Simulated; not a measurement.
CH$_{8}$AlNSi$_{2}$, SMILES `C=[N][Al]([SiH3])[SiH3]`. The species carries charge 0 and has multiplicity 1.

```xyz
13

C     2.605    0.242   -1.127
N     1.468    0.137   -0.635
Al   -0.132   -0.012    0.057
Si   -0.547   -2.048    1.354
Si   -1.667    1.842   -0.396
H     3.437    0.720   -0.590
H     2.850   -0.135   -2.131
H    -1.718   -2.801    0.818
H     0.624   -2.969    1.350
H    -0.862   -1.723    2.776
H    -1.013    2.945   -1.156
H    -2.204    2.421    0.870
H    -2.844    1.383   -1.190
```

(1) What are the harmonic wavenumbers in cm⁻¹ at PBE0-D4/def2-TZVP (finite differences of forces, unscaled)? (Best estimate.)

(2) Is this a minimum?

(3) Give the ideal-gas thermochemistry at 298.15 K and 1 bar (rigid rotor, harmonic oscillator; point group C2, symmetry number 2).

(4) Rotational constants (cm⁻¹)?

## Answers

(1) The calculation gave: 30, 39, 76, 77, 106, 165, 282, 295, 340, 403, 443, 461, 472, 499, 692, 845, 869, 935, 937, 938, 940, 1108, 1190, 1518, 1851, 2190, 2194, 2198, 2200, 2208, 2208, 2975, 3028.

(2) Yes, all 33 modes are real.

(3) Zero-point energy 207.6 kJ/mol; H(298) − E = 237.7 kJ/mol; entropy 428.1 J/(mol·K), of which translation 168.3, rotation 116.4, vibration 143.4; G(298) − E = 110.0 kJ/mol. Modes under 100 cm⁻¹ are hindered rotations or soft bends, so the harmonic entropy is rough.

(4) 0.06412, 0.05177, 0.0294.

Wall times of runs on this molecule (13 atoms): PBE0-D4/def2-TZVP vibrational analysis, 4.7 min; PBE0-D4/def2-TZVP relaxation, 7.6 min. They ran on 4 threads of Arm Neoverse V2 (where recorded). Some hosts were shared, and the program was a development build.
